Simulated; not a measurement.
C₃H₁₂AsIn⁻, that is In(AsMe3)H3 with one electron more. Total charge -1; doublet. Geometry PBE-D4/def2-SVP, that of the neutral singlet; atoms count from 1.

| atom | x (Å) | y (Å) | z (Å) |
| --- | --- | --- | --- |
| In1 | 2.570 | 0.784 | 0.867 |
| As2 | 0.016 | 0.000 | -0.001 |
| C3 | -1.160 | -0.811 | 1.345 |
| C4 | -1.146 | 1.412 | -0.714 |
| C5 | -0.083 | -1.331 | -1.440 |
| H6 | -2.142 | -1.075 | 0.905 |
| H7 | -1.303 | -0.094 | 2.176 |
| H8 | -0.674 | -1.722 | 1.746 |
| H9 | -1.289 | 2.187 | 0.064 |
| H10 | -0.651 | 1.878 | -1.588 |
| H11 | -2.129 | 1.000 | -1.016 |
| H12 | 0.441 | -0.937 | -2.332 |
| H13 | 0.431 | -2.255 | -1.110 |
| H14 | -1.136 | -1.560 | -1.695 |
| H15 | 3.173 | -0.826 | 1.214 |
| H16 | 2.019 | 1.782 | 2.201 |
| H17 | 3.063 | 1.568 | -0.623 |

In the def2 sets In takes a core potential; there is no spin–orbit coupling. The highest occupied level of the charge -1 doublet lies above zero (up to 1.54 eV). By energy differences it is unbound by 0.62 eV (vertical, to the charge 0 singlet, at PBE0-D4/def2-TZVPD) and held by the finite basis.

(1) Estimate the Mulliken populations from the PBE0/def2-TZVPD orbitals of the program.

(2) Where does the spin sit?

Answers

(1) 
```json
{"atom": "In1", "charge (e)": "-0.74", "spin (α − β)": "0.94"}
{"atom": "As2", "charge (e)": "1.94", "spin (α − β)": "-1.78"}
{"atom": "C3", "charge (e)": "-1.42", "spin (α − β)": "0.73"}
{"atom": "C4", "charge (e)": "-1.43", "spin (α − β)": "0.74"}
{"atom": "C5", "charge (e)": "-1.47", "spin (α − β)": "0.78"}
{"atom": "H6", "charge (e)": "0.48", "spin (α − β)": "-0.23"}
{"atom": "H7", "charge (e)": "0.20", "spin (α − β)": "0.05"}
{"atom": "H8", "charge (e)": "0.22", "spin (α − β)": "0.03"}
{"atom": "H9", "charge (e)": "0.21", "spin (α − β)": "0.03"}
{"atom": "H10", "charge (e)": "0.21", "spin (α − β)": "0.04"}
{"atom": "H11", "charge (e)": "0.49", "spin (α − β)": "-0.23"}
{"atom": "H12", "charge (e)": "0.22", "spin (α − β)": "0.02"}
{"atom": "H13", "charge (e)": "0.21", "spin (α − β)": "0.04"}
{"atom": "H14", "charge (e)": "0.49", "spin (α − β)": "-0.24"}
{"atom": "H15", "charge (e)": "-0.21", "spin (α − β)": "0.02"}
{"atom": "H16", "charge (e)": "-0.21", "spin (α − β)": "0.02"}
{"atom": "H17", "charge (e)": "-0.21", "spin (α − β)": "0.02"}
```
Mulliken values and Mayer orders depend strongly on the basis. With diffuse functions, as here, like atoms can get unlike values, and bond orders can come out too low or too high.

(2) Summed by element: In 0.94, As -1.78, C 2.25, H -0.41, of 1 unpaired in all. Largest on single atoms: As2 -1.78, In1 0.94, C5 0.78.
